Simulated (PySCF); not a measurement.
A PySCF script (with the pyscf-properties extension) for the NMR shieldings of `N#C[Si]1(O[SiH3])CC=CC1`, C$_{5}$H$_{9}$NOSi$_{2}$, on a GFN2-xTB geometry:

```python
import basis_set_exchange as bse
import numpy as np
from pyscf import gto, dft
from pyscf.prop import nmr

atoms = """
N     0.618076    3.149260    1.472355
C     0.435331    2.114313    1.017478
Si    0.141164    0.421114    0.269905
O     1.588051   -0.236437   -0.022895
Si    3.134528   -0.450574   -0.490284
C    -0.997060   -0.670323    1.332357
C    -2.209281   -0.848094    0.464595
C    -2.234972   -0.297196   -0.737067
C    -1.051166    0.496431   -1.210735
H     3.413417   -1.839722   -0.139258
H     3.177053   -0.206845   -1.930741
H     3.941177    0.508460    0.256898
H    -1.284451   -0.216739    2.281709
H    -0.563277   -1.642653    1.572217
H    -3.031588   -1.432301    0.851814
H    -3.080051   -0.397265   -1.402569
H    -1.364368    1.506490   -1.479384
H    -0.641342    0.048399   -2.118052
"""
names = dict.fromkeys(["N", "C", "Si", "O", "H"], "pcSseg-1")
basis = {el: gto.basis.parse(bse.get_basis(n, elements=[el], fmt="nwchem")) for el, n in names.items()}
mol = gto.M(atom=atoms, basis=basis, charge=0, verbose=0)
mf = dft.RKS(mol, xc="PBE0")
mf.grids.level = 2
mf.grids.alignment = dft.numint.BLKSIZE   # the property module wants whole blocks of grid points
mf.conv_tol = 1e-9
mf.kernel()

calc = nmr.RKS(mf)   # GIAO
C = mf.mo_coeff
Co = C[:, mf.mo_occ > 0]
resp = mf.gen_response(singlet=True, hermi=2)
def vind(x):   # induced exchange potential for any number of trial vectors
    d = np.einsum("pi,xij,qj->xpq", C, 2 * x.reshape(-1, C.shape[1], Co.shape[1]), Co, optimize=True)
    return np.einsum("xpq,pi,qj->xij", resp(d - d.transpose(0, 2, 1)), C, Co, optimize=True).ravel()
mo1, _ = nmr.rhf.solve_mo1(calc, with_cphf=vind)
sigma = calc.kernel(mo1)
for i, s in enumerate(sigma):   # ppm
    w = np.linalg.eigvalsh((s + s.T) / 2)
    print("%2d %-2s iso %8.1f  s11 %8.1f  s22 %8.1f  s33 %8.1f" % (i, mol.atom_pure_symbol(i), w.mean(), *w))
```

Q: Give the expected output.

A: 
```
 0 N  iso    -89.6  s11   -285.1  s22   -272.5  s33    288.8
 1 C  iso     61.2  s11    -53.2  s22    -52.6  s33    289.4
 2 Si iso    360.3  s11    280.2  s22    398.1  s33    402.7
 3 O  iso    306.7  s11    239.3  s22    329.1  s33    351.6
 4 Si iso    388.3  s11    353.8  s22    356.6  s33    454.5
 5 C  iso    163.1  s11    149.5  s22    161.9  s33    177.8
 6 C  iso     49.5  s11    -60.7  s22     64.8  s33    144.4
 7 C  iso     49.8  s11    -60.0  s22     66.0  s33    143.5
 8 C  iso    163.7  s11    151.4  s22    162.3  s33    177.5
 9 H  iso     26.5  s11     22.7  s22     25.0  s33     31.9
10 H  iso     26.5  s11     22.8  s22     25.3  s33     31.5
11 H  iso     26.4  s11     22.8  s22     25.1  s33     31.2
12 H  iso     29.9  s11     25.8  s22     28.0  s33     35.8
13 H  iso     30.0  s11     26.0  s22     28.0  s33     36.1
14 H  iso     25.6  s11     23.3  s22     26.2  s33     27.3
15 H  iso     25.6  s11     23.2  s22     26.2  s33     27.3
16 H  iso     29.9  s11     25.8  s22     28.0  s33     35.9
17 H  iso     30.0  s11     26.0  s22     28.1  s33     36.1
```

These numbers come from an equivalent density-fitted implementation of the same equations, which agrees with the script to about 0.01 ppm for H and up to a few tenths of a ppm for heavy atoms, so last digits may differ.

Q: Turn these shieldings into chemical shifts. δ = σ(ref) − σ, references computed at the same level: NH3 for ¹⁵N (267.73 ppm); ¹³C (186.93 ppm), ²⁹Si (349.16 ppm), ¹H (31.72 ppm) against TMS; ¹⁷O (336.08 ppm) vs H2O.

A: Averaging equivalent atoms: N 0: 357.3; C 6/7: 137.3; C 1: 125.7; C 5/8: 23.5; Si 2: -11.2; Si 4: -39.2; O 3: 29.4; H 14/15: 6.12; H 9/10/11: 5.24; H 12/16: 1.83; H 13/17: 1.68 ppm. Experimental scales use liquid or dissolved standards, which lie at an offset from isolated NH3 (liquid NH3: subtract about 20 ppm) and H2O (liquid H2O: subtract about 36 ppm). Unscaled 15N shifts of sp2 nitrogen come out 20 to 40 ppm too high even then.

Size and cost of the density-fitted run: 212 basis functions, 34 s wall time on 1 thread of an Arm Neoverse V2, shared host; peak memory 0.95 GiB.
